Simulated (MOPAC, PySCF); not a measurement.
C4H4OS, SMILES `s1cc(O)cc1` (H–O–C–C torsion 0°), neutral singlet in the gas phase. 

Z-matrix (Å, degrees):
```
C
O 1 1.3556
H 2 0.9600 1 109.10
C 1 1.3655 2 122.19 3 -180.00
H 4 1.0780 1 127.51 2 0.00
C 1 1.4205 2 125.01 3 0.00
C 6 1.3632 1 112.03 2 -180.00
H 7 1.0789 6 127.86 1 180.00
H 6 1.0833 7 123.87 8 0.00
S 7 1.7005 8 120.44 6 -180.00
```
Charge 0, multiplicity 1.

All levels are single points at this geometry (PBE0-D3(BJ)/def2-TZVP); Pople sets use spherical d functions. Orbital energies aren't observables, and empty levels follow the basis.

B3LYP/LANL2DZ in PySCF gives dipole (D) = 2.26.

Question: Estimate the dipole (D) from each of these levels: PBE-D3(BJ)/def2-TZVP in PySCF; ωB97X-D3(BJ)/def2-TZVP in PySCF; B3LYP/3-21G in PySCF; B3LYP/6-31G* in PySCF; BP86/6-31G* in PySCF; M06-2X/6-31G* in PySCF; PBE/6-31G* in PySCF; SVWN5/6-31G* in PySCF; HF/6-31G* in PySCF; HF/STO-3G in PySCF; AM1 in MOPAC; PM3 in MOPAC.

Answer: 
```
level                            dipole (D)
-------------------------------  ----------
PBE-D3(BJ)/def2-TZVP in PySCF          1.78
ωB97X-D3(BJ)/def2-TZVP in PySCF        1.90
B3LYP/3-21G in PySCF                   2.15
B3LYP/6-31G* in PySCF                  1.94
BP86/6-31G* in PySCF                   1.92
M06-2X/6-31G* in PySCF                 1.96
PBE/6-31G* in PySCF                    1.92
SVWN5/6-31G* in PySCF                  1.96
HF/6-31G* in PySCF                     2.23
HF/STO-3G in PySCF                     1.50
AM1 in MOPAC                           1.54
PM3 in MOPAC                           1.74
```
